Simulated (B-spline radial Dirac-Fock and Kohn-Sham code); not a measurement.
# Compton profile of Rn²⁴⁺

System: the Rn²⁴⁺ ion in the configuration [Kr] 4d10 4f14 5s2.

These are calculated numbers from a B-spline atomic structure program; the model is the impulse approximation on configuration-average Dirac-Fock orbitals. pz is in atomic units of momentum; subshell profiles are per electron, for a selection of subshells; open shells are spread over both j values by their weights.

| pz | J total | J 3d5/2 | J 4s1/2 | J 4p1/2 | J 5s1/2 |
| --- | --- | --- | --- | --- | --- |
| 1.4 | 3.167 | 0.0273 | 0.108 | 0.0801 | 0.128 |
| 1.6 | 3.109 | 0.0273 | 0.102 | 0.0797 | 0.107 |
| 1.8 | 3.053 | 0.0273 | 0.0963 | 0.0791 | 0.0877 |
| 2 | 2.999 | 0.0273 | 0.0902 | 0.0784 | 0.0714 |
| 2.5 | 2.880 | 0.0273 | 0.0744 | 0.0756 | 0.0440 |
| 3 | 2.776 | 0.0273 | 0.0591 | 0.0714 | 0.0326 |
| 4 | 2.555 | 0.0273 | 0.0344 | 0.0590 | 0.0301 |
| 5 | 2.268 | 0.0272 | 0.0202 | 0.0436 | 0.0244 |
| 7 | 1.634 | 0.0267 | 0.0133 | 0.0180 | 0.00700 |
| 10 | 0.9726 | 0.0244 | 0.0110 | 0.00588 | 0.00387 |
| 15 | 0.4807 | 0.0168 | 0.00244 | 0.00466 | 0.00106 |
| 20 | 0.2714 | 0.00931 | 0.00130 | 0.00176 | 0.000368 |
| 30 | 0.1074 | 0.00213 | 0.000654 | 0.000322 | 0.000203 |
| 40 | 0.05086 | 0.000466 | 0.000130 | 0.000290 | 4.02e-05 |
| 60 | 0.01655 | 3.13e-05 | 4.03e-05 | 0.000107 | 1.13e-05 |
| 100 | 0.003737 | < 1e-6 | 1.92e-05 | 1.17e-05 | 5.44e-06 |

**Question.** What is the peak value J(0), and which subshell contributes most to it?

**Answer.** J(0) = 3.435. The 5s1/2 subshell gives the largest part, 14 %.

Mean momentum ⟨p⟩ by subshell (a.u.): 1s1/2 98.3, 2s1/2 35.0, 2p1/2 45.7, 2p3/2 38.2, 3s1/2 17.6, 3p1/2 20.9, 3p3/2 18.6, 3d3/2 22.4, 3d5/2 21.7, 4s1/2 9.32, 4p1/2 10.5, 4p3/2 9.57, 4d3/2 10.7, 4d5/2 10.5, 4f5/2 11.4, 4f7/2 11.2, 5s1/2 5.15.
